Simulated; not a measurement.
Results of a calculation; reference values are marked as such.
The copper ion Cu3+, configuration [Ar] 3d8.

Code: a radial shooting solver on a logarithmic mesh with Libxc functionals. Model: scalar-relativistic Kohn-Sham, PBE, spin-polarised, spherical densities, finite nucleus; open shells are filled with parallel spins first; Fermi nuclear charge, rms radius 3.8823 fm.

Energy parts (eV):
| part | energy |
|---|---|
| total | -44963.197 |
| kinetic | 45635.070 |
| electron-nucleus | -107079.310 |
| Hartree | 18283.849 |
| exchange-correlation | -1802.805 |

Orbitals (lengths in bohr, moments of r in powers of bohr; <r^-3> diverges for s and p1/2):
orbital  occ.  eigenvalue (eV)     <r^2>       <r^4>  <r^-3>
1s up       1        -8897.611  0.003656  0.00003439       -
1s down     1        -8897.614  0.003656  0.00003439       -
2s up       1        -1110.240   0.06532    0.007418       -
2s down     1        -1108.958   0.06522    0.007394       -
2p up       3        -964.5258   0.05233    0.005537   705.3
2p down     3        -963.5640   0.05223    0.005513   706.4
3s up       1        -161.7984    0.5728      0.5294       -
3s down     1        -159.3219    0.5752      0.5349       -
3p up       3        -118.8967    0.6364      0.7026   92.45
3p down     3        -116.4652    0.6409      0.7152   91.68
3d up       5         -49.9580    0.9192       1.971   9.152
3d down     3         -47.6435    0.9528       2.149   8.975
4s up       0         -34.8438     4.769       34.18       -
4s down     0         -34.1416     4.870       35.67       -
4p up       0         -26.3045     6.376       61.93   9.046
4p down     0         -25.7581     6.535       65.14   8.711

The highest occupied level is 3d down at -47.643 eV. The density falls to 0.001 e/bohr^3 at r = 2.65 bohr.

The calculation behind this took 0.18 s of wall time on one thread (processor not recorded).
